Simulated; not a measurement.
Fr3+, configuration [Hg] 6p4.

All-electron calculation, Dirac Kohn-Sham, PBE, spin-unpolarised, spherical densities, finite nucleus; open shells fill j = l - 1/2 first; Fermi nuclear charge, rms radius 5.6951 fm. Program: a radial shooting solver on a logarithmic mesh with Libxc functionals.

Energy parts (hartree):
total: -24316.3748
kinetic: 28948.4232
electron-nucleus: -61967.7653
Hartree: 9134.9659
exchange-correlation: -431.9986

Orbitals (lengths in bohr, moments of r in powers of bohr):
| orbital | occ. | eigenvalue (hartree) | <r> | <r^4> | small-component weight |
|---|---|---|---|---|---|
| 1s1/2 | 2 | -3716.402 | 0.01481 | 2.628e-07 | 1.12e-01 |
| 2s1/2 | 2 | -680.0760 | 0.06149 | 0.00003665 | 2.61e-02 |
| 2p1/2 | 2 | -655.0353 | 0.05011 | 0.00002126 | 2.62e-02 |
| 2p3/2 | 4 | -548.1401 | 0.05967 | 0.00003694 | 2.26e-02 |
| 3s1/2 | 2 | -168.4877 | 0.1599 | 0.001311 | 8.87e-03 |
| 3p1/2 | 2 | -157.0257 | 0.1506 | 0.001122 | 8.83e-03 |
| 3p3/2 | 4 | -132.7710 | 0.1679 | 0.001681 | 7.78e-03 |
| 3d3/2 | 4 | -114.0845 | 0.1453 | 0.001082 | 7.67e-03 |
| 3d5/2 | 6 | -109.0294 | 0.1505 | 0.001217 | 7.40e-03 |
| 4s1/2 | 2 | -41.51812 | 0.3501 | 0.02757 | 3.14e-03 |
| 4p1/2 | 2 | -36.42762 | 0.3495 | 0.02851 | 3.04e-03 |
| 4p3/2 | 4 | -30.29187 | 0.3849 | 0.04154 | 2.64e-03 |
| 4d3/2 | 4 | -22.03542 | 0.3850 | 0.04554 | 2.43e-03 |
| 4d5/2 | 6 | -20.89354 | 0.3959 | 0.05072 | 2.33e-03 |
| 4f5/2 | 6 | -10.10118 | 0.3944 | 0.06258 | 1.98e-03 |
| 4f7/2 | 8 | -9.82112 | 0.4001 | 0.06611 | 1.94e-03 |
| 5s1/2 | 2 | -9.11093 | 0.7507 | 0.5623 | 9.32e-04 |
| 5p1/2 | 2 | -7.23909 | 0.7890 | 0.7077 | 8.43e-04 |
| 5p3/2 | 4 | -5.92363 | 0.8712 | 1.054 | 7.11e-04 |
| 5d3/2 | 4 | -3.21384 | 1.013 | 2.128 | 5.26e-04 |
| 5d5/2 | 6 | -3.03026 | 1.045 | 2.414 | 4.98e-04 |
| 5f5/2 | 0 | -0.59623 | 2.152 | 65.06 | 1.29e-04 |
| 5f7/2 | 0 | -0.58648 | 2.198 | 70.16 | 1.23e-04 |
| 6s1/2 | 2 | -1.98514 | 1.714 | 15.35 | 2.06e-04 |
| 6p1/2 | 2 | -1.48814 | 1.931 | 25.44 | 1.61e-04 |
| 6p3/2 | 2 | -1.28729 | 2.142 | 38.26 | 1.32e-04 |
| 7s1/2 | 0 | -0.69502 | 3.703 | 317.0 | 5.32e-05 |

The highest occupied level is 6p3/2 at -35.029 eV. Summed over all electrons, <r^2> = 49.53 bohr^2, which gives a Langevin (diamagnetic) susceptibility term of -39.2 x 10^-6 cm^3/mol.

The run behind this took 0.24 s on one thread (processor not recorded).
